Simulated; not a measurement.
The structure below was handed to an optimiser as a first guess. [InH(NH2)]+, start shape: linear.

```xyz
5

In     0.0000     0.0000     1.1892
H      0.0000     0.0000     2.9883
N      0.0000     0.0000    -1.0258
H      0.8471     0.0000    -1.5759
H     -0.8471     0.0000    -1.5759
```
Charge +1, spin multiplicity 1.

Method: PBE/def2-TZVP with def2 ECPs, restricted as run.

After 7 energy evaluations the energy has fallen by 17.4 kcal/mol and the intended bonds are there, in a shape that is linear. The end point (C2v): first-order saddle, 330i cm⁻¹. The lowest imaginary mode moves mainly H4, H5, H2. The symmetry of the start probably held the run here.
Pushed off the saddle, the structure relaxes by a further 0.63 kcal/mol and now the bonds are those of the previous point, in a shape that is bent, 171° (now against before: sorted bond angles differing by up to 9°). The end point (Cs): minimum.

Final distances In1–H2 1.662 Å, In1–N3 1.959 Å; angles at In1 171°.

Bonds are judged by distance (1.2 times the sum of covalent radii, 1.32 for bridging hydrogen, 1.5 where pieces are held stiffly; atoms across a flat four-ring of two O, N, S or halogen bridges, and doubly bridged s-block atoms, are not joined).

The first relaxation and Hessian took about 40 core-seconds (a rough figure).
